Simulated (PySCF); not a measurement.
## `CC(C)CBr`, C₄H₉Br: shieldings with and without spin–orbit coupling

Bonds (- single, = double, # triple, : aromatic): C1-C2 1.522 Å, C2-C3 1.527 Å, C2-C4 1.520 Å, C4-Br5 1.948 Å. C1 carries H6, H7, H8; C2 carries H9; C3 carries H10, H11, H12; C4 carries H13, H14.

Method: GIAO shieldings at PBE/pcJ-1 (dyall-v2z on Br), gas phase, Gaussian nuclear model, structure from PBE0-D3(BJ)/def2-SVP; PySCF integrals, density fitting.

Equivalent atoms are averaged.

Isotropic shieldings, non-relativistic:
```tsv
atoms	σ (ppm)
Br5	2272
C1/C3	156.9
C2	141.7
C4	126.4
H6/H7/H8/H10/H11/H12	30.33
H9	29.65
H13/H14	28.25
```

(1) How do these values change with scalar relativity and with spin–orbit coupling?

(2) How much does spin–orbit coupling lower the total energy, and what happens to the HOMO–LUMO gap?

Results:

(1) 
```
               atoms  place against the nearest atom past Zn  scalar change  spin change  σ, full (ppm)
                 Br5                                  itself             -3         +315           2583
               C1/C3                            3 bonds away            0.0         +1.1          158.0
                  C2                            2 bonds away           -0.2         +2.2          143.7
                  C4                                  bonded           -1.6        +13.0          137.8
H6/H7/H8/H10/H11/H12                            4 bonds away           0.00         0.00          30.32
                  H9                            3 bonds away          -0.01        -0.05          29.59
             H13/H14                            2 bonds away          -0.03        +0.03          28.25
```

Scalar change: spin-free X2C less non-relativistic. Spin change: spin–orbit X2C less spin-free X2C; at a heavy nucleus it also holds the spin-dependent field terms, which shield all compounds of the element alike (a few ppm at F already). Among H and C the largest spin change is at C4 (bonded): shielded by 13.0 ppm, so its chemical shift falls against a spin-free estimate.

(2) With screened-nuclear spin–orbit coupling the energy falls by 2.1 eV, nearly all of it in the cores of the heavy atoms; the gap goes from 5.58 to 5.47 eV.

Run times: 3 timed runs behind this (PBE/pcJ-1 Br:dyall-v2z NMR shielding; inputs of 14 atoms) took 23 to 75 s of wall time each, on one thread of Arm Neoverse V2. The hosts were shared with other jobs.
